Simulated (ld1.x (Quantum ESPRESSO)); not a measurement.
**Debugging a pseudopotential input (neptunium (Np), ld1.x (Quantum ESPRESSO) 7.5)**

Command:

```bash
ld1.x < Np.in > Np.out
```

Input:

```
&input
   title='Np', zed=93., rel=1, dft='PZ', iswitch=3, lsd=1,
   config='[Rn] 5f4 6d1 7s1.75 7p0',
   nld=4, rlderiv=3.60, eminld=-4.0, emaxld=5.0, deld=0.02
 /
 &inputp
   pseudotype=1, tm=.true., lloc=2,
   nlcc=.true., new_core_ps=.true., rcore=0.85,
   file_pseudopw='Np.pp', file_wfcaegen='ae.wfc', file_wfcncgen='nc.wfc'
 /
4
7S  1  0   1.75   0.00  3.15  3.15  0.0
6P  2  1   6.00   0.00  2.70  2.70  0.0
5F  4  3   4.00   0.00  1.00  1.00  0.0
6D  3  2   1.00   0.00  3.30  3.30  0.0
 &test
   configts(1)='5f4 6p6 6d1 7s1.75 7p0'
 /
```

This is an input that runs to its end, with one change: spin polarisation asked for in a generation.

Q: How does the run end?

A: The program runs through. The occupied levels of the test differ from the all-electron ones by at most 0.00039 Ry (unchanged input: 0.00039 Ry).

```

     Etot =  -57506.023399 Ry,  -28753.011699 Ha, -782409.307088 eV
     Etotps =  -180.311809 Ry,     -90.155904 Ha,   -2453.267134 eV

     Ekin =      62.036252 Ry,      31.018126 Ha,     844.046202 eV
     Encl =    -167.316716 Ry,     -83.658358 Ha,   -2276.459897 eV
     Ehrt =      74.415226 Ry,      37.207613 Ha,    1012.470735 eV
     Ecxc =    -110.793393 Ry,     -55.396697 Ha,   -1507.420907 eV
     (Ecc =     -93.688931 Ry,     -46.844465 Ha,   -1274.702839 eV)
     Epseu=     -38.653177 Ry,     -19.326589 Ha,    -525.903268 eV

     ---------------------- End of pseudopotential test ----------------------
```

Run times: of two timed runs behind this, the shorter took 0.86 s of wall time and the longer 2.8 s, on one thread (processor not recorded).
